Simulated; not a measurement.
Ds I, configuration [Hg] 5f14 6p5 6d9 7s1 7d1 (a chosen configuration; the ground configuration is not known).

Method: scalar-relativistic Kohn-Sham, PBE, spin-polarised, spherical densities, finite nucleus; open shells are filled with parallel spins first (spin-orbit coupling, left out, can overturn this in heavy ions); Fermi nuclear charge, rms radius 6.05 fm (estimated from 0.836 A^(1/3) + 0.57 fm); computed with a radial shooting solver on a logarithmic mesh with Libxc functionals.

Energy parts (hartree):
| part | energy |
|---|---|
| total | -44672.2506 |
| kinetic | 58202.7446 |
| electron-nucleus | -118201.2523 |
| Hartree | 15985.0846 |
| exchange-correlation | -658.8275 |

Orbitals (lengths in bohr, moments of r in powers of bohr):
orbital,occ.,eigenvalue (hartree),<r^2>
1s up,1,-6722.516,0.0001500
1s down,1,-6722.512,0.0001500
2s up,1,-1356.354,0.002185
2s down,1,-1356.350,0.002185
2p up,3,-1032.593,0.002232
2p down,3,-1032.589,0.002232
3s up,1,-361.6952,0.01419
3s down,1,-361.6926,0.01419
3p up,3,-275.0711,0.01680
3p down,3,-275.0685,0.01680
3d up,5,-220.3436,0.01431
3d down,5,-220.3406,0.01431
4s up,1,-102.2488,0.06346
4s down,1,-102.2446,0.06346
4p up,3,-74.19582,0.07953
4p down,3,-74.19167,0.07953
4d up,5,-53.35968,0.08579
4d down,5,-53.35511,0.08579
4f up,7,-33.71655,0.07802
4f down,7,-33.71220,0.07802
5s up,1,-26.07860,0.2469
5s down,1,-26.06980,0.2469
5p up,3,-16.80406,0.3294
5p down,3,-16.79620,0.3293
5d up,5,-9.29573,0.4263
5d down,5,-9.28617,0.4258
5f up,7,-2.41313,0.6575
5f down,7,-2.39492,0.6531
6s up,1,-4.69975,1.054
6s down,1,-4.66293,1.050
6p up,3,-2.28103,1.668
6p down,2,-2.23077,1.663
6d up,5,-0.49858,3.723
6d down,4,-0.44448,3.795
7s up,1,-0.52124,6.718
7s down,0,-0.47530,6.926
7d up,1,-0.02940,112.7

The highest occupied level is 7d up at -0.800 eV. The configuration is held as typed, so some empty levels lie below it. The density falls to 0.001 e/bohr^3 at r = 4.15 bohr.

The run behind this took 0.72 s (wall time) on one thread (processor not recorded).
